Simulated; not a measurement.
C4H13SSn, doublet: at the end structure of a reaction step.

in.yaml

```yaml
crystal:
  periodic: [false, false, false]
  atoms:
    - {symbol: H, position_ang: [-2.149338, 0.656340, 1.429512]}
    - {symbol: C, position_ang: [-0.687253, -1.085619, 1.465636]}
    - {symbol: Sn, position_ang: [0.476832, -0.248717, -0.102524]}
    - {symbol: C, position_ang: [-0.758568, -0.066812, -1.843809]}
    - {symbol: C, position_ang: [1.204265, 1.662248, 0.533509]}
    - {symbol: C, position_ang: [2.124606, -1.565328, -0.514729]}
    - {symbol: S, position_ang: [-2.906871, 1.754562, 1.199985]}
    - {symbol: H, position_ang: [-0.475439, -0.905093, 2.516743]}
    - {symbol: H, position_ang: [-1.468031, -1.821705, 1.290273]}
    - {symbol: H, position_ang: [-1.243197, -1.018218, -2.067982]}
    - {symbol: H, position_ang: [-1.523086, 0.691790, -1.672940]}
    - {symbol: H, position_ang: [-0.156507, 0.228521, -2.704292]}
    - {symbol: H, position_ang: [1.881181, 2.076085, -0.215190]}
    - {symbol: H, position_ang: [0.366923, 2.347719, 0.668729]}
    - {symbol: H, position_ang: [1.743569, 1.568661, 1.477176]}
    - {symbol: H, position_ang: [2.733840, -1.155360, -1.321791]}
    - {symbol: H, position_ang: [2.747100, -1.679670, 0.373309]}
    - {symbol: H, position_ang: [1.756892, -2.547146, -0.814886]}
    - {symbol: H, position_ang: [-3.667020, 1.107842, 0.303473]}
basis:
  gaussian: {orbitals: def2-TZVPP}
magnetization: {spin_polarized: true, initial_magnetization: 1}
hamiltonian: {xc: {name: BHLYP}, dispersion: d4}
```

Command:

```bash
dft run in.yaml --threads 4 --pin off --events-out ev --progress --plain --max-ram 66560MiB --backend cuda --devices 0, --max-vram 37GiB
```

What the program printed:

```
Functional definition: BHLYP
  name "BHLYP"
  cite "Becke, J. Chem. Phys. 98, 1372 (1993) doi:10.1063/1.464304"
  cite "Becke, Phys. Rev. A 38, 3098 (1988) doi:10.1103/PhysRevA.38.3098"
  cite "Lee, Yang & Parr, Phys. Rev. B 37, 785 (1988) doi:10.1103/PhysRevB.37.785"
  parameter a = 0.5
  exchange = (1 - a)*b88_x + a*exact_x
  correlation = lyp_c
2470 factors; their error is unknown
mean field evaluation 1: about -21010.6584 eV, gradient 5.1e1 eV
mean field evaluation 2: about -21014.1149 eV, gradient 4.2e1 eV
mean field evaluation 4: about -21022.4820 eV, gradient 1.3e0 eV
mean field evaluation 8: about -21022.4877 eV, gradient 4.7e-2 eV
mean field evaluation 16: about -21022.6486 eV, gradient 2.0e-4 eV
mean field -21022.64864889 eV, -772.5680881837 hartree, gradient 3.9e-5 eV, S^2 0.756293; 0 other end points of the search recorded, 0 dependent functions left out
reference -21022.64890011 eV, -772.5680974157 hartree; 38, 37 occupied and 360, 361 virtual orbitals, 2470 factors
Total energy: -21023.21760283 eV, -772.5889968553 hartree
```

The lines “mean field evaluation” count trial sets of orbitals through the whole run, from several starts and some on an approximate energy, so they need not fall steadily or lie above the final value.

Time: 3 s of wall clock on 4 CPU threads of an AMD EPYC 7R13 and a share of one NVIDIA H100; the host was shared. Peak host memory: 1 GiB.
